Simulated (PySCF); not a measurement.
Species: C5H15PSi.
Atom-mapped SMILES: `[CH3:1][CH:2]([CH3:3])[P:4]([CH3:5])[CH2:6][SiH3:7]` (hydrogens: H8, H9, H10 on C1; H11 on C2; H12, H13, H14 on C3; H15, H16, H17 on C5; H18, H19 on C6; H20, H21, H22 on Si7)

All values: PBE0/pcSseg-1 and CAM-B3LYP/def2-SVPD (PySCF, non-relativistic), on one gas-phase PBE0-D3(BJ)/def2-SVP geometry that isn't relaxed in the solvent. The solvent is an IEF-PCM continuum (Bondi radii, 1.10 Å for H, scaled by 1.2). Specific hydrogen bonds and non-electrostatic terms are outside this model.

Gas phase at PBE0/pcSseg-1: HOMO -6.45 eV, LUMO 0.78 eV, dipole 1.68 D.

Question: What does the continuum do to the energy, the frontier levels and the dipole at PBE0/pcSseg-1 in acetonitrile and water?

Answer: 
```
     solvent      ε  E(solvent) − E(gas) (kcal/mol)  polarisation term (kcal/mol)  distortion of the solute (kcal/mol)  HOMO (eV)  LUMO (eV)  dipole (D)
acetonitrile  35.69                           -2.94                         -3.53                                 0.59      -6.52       0.88        2.45
       water  78.36                           -3.03                         -3.66                                 0.63      -6.52       0.88        2.48
```

The first energy column is the sum of the next two and covers electrostatics alone. From acetonitrile to water the lowering changes by a factor 1.03, Onsager's factor (ε − 1)/(2ε + 1) by 1.02 and ε itself by 2.2.

Question: Which radius a makes the point-dipole formula ΔE = −[(ε − 1)/(2ε + 1)]·μ²/a³ give the value in water, with the gas-phase dipole?

Answer: μ = 0.662 au and |ΔE| = 0.00483 Eh give a = 1.88 Å; the farthest nucleus lies 4.37 Å from the centroid of the nuclei, so such a sphere wouldn't even hold the nuclei. The formula assumes a rigid point dipole at the centre of a sphere.

Question: Which Hirshfeld charges (PBE0/pcSseg-1) respond most in acetonitrile (means over atoms taken as equivalent)?

Answer: 
| atoms | environment | gas (e) | solvent (e) | change |
| --- | --- | --- | --- | --- |
| P4 | phosphine phosphorus | +0.148 | +0.119 | -0.029 |
| H18/H19 | methylene hydrogen | +0.040 | +0.047 | +0.007 |
| H11 | methine hydrogen | +0.029 | +0.036 | +0.007 |
| H15/H16/H17 | methyl hydrogen | +0.040 | +0.043 | +0.003 |
| H20/H21/H22 | Si–H hydrogen | -0.079 | -0.082 | -0.003 |
| C6 | sp3 carbon bound to silicon | -0.203 | -0.201 | +0.002 |
| C2 | sp3 carbon bound to phosphorus | -0.061 | -0.059 | +0.002 |
| C1/C3 | methyl carbon | -0.119 | -0.120 | -0.001 |

Gas phase at CAM-B3LYP/def2-SVPD: HOMO -7.73 eV, LUMO 1.18 eV, dipole 1.69 D.

Question: What does the continuum do to the energy, the frontier levels and the dipole at CAM-B3LYP/def2-SVPD in acetonitrile?

Answer: 
```json
{"solvent": "acetonitrile", "ε": "35.69", "E(solvent) − E(gas) (kcal/mol)": "-2.94", "polarisation term (kcal/mol)": "-3.68", "distortion of the solute (kcal/mol)": "0.74", "HOMO (eV)": "-7.76", "LUMO (eV)": "1.36", "dipole (D)": "2.59"}
```

The atom shares or the degeneracy of the LUMO differ from the gas phase in acetonitrile, so that column needn't follow one orbital.

Question: How does the static polarisability (CAM-B3LYP/def2-SVPD, frozen core, with the continuum's full static response) change?

Answer: 
| medium | isotropic (au) | principal values (au) | ⟨r²⟩ of the electrons (bohr²) |
| --- | --- | --- | --- |
| gas | 117.4 | 98.3, 113.8, 140.2 | 1612.3 |
| acetonitrile | 164.5 | 150.4, 161.8, 181.4 | 1612.6 |

The isotropic value in acetonitrile is 1.40 times the gas-phase one; no cavity-field correction is applied. ⟨r²⟩ is taken about the centre of nuclear charge.

Shape of the structure used: `[CH3:1][CH:2]([CH3:3])[P:4]([CH3:5])[CH2:6][SiH3:7]`: C1–C2–P4–C5 -67°, C2–P4–C6–Si7 177°.

Wall time of the runs with 22 atoms in the input: PBE0/pcSseg-1 NMR shielding (3 runs), 43 to 49 s each; TDDFT CAM-B3LYP/def2-SVPD (2 runs), 79 s to 3.1 min each. They ran on one thread of Intel Xeon Platinum 8488C. The times give a sense of scale, and aren't a controlled comparison. The hosts were shared with other jobs.
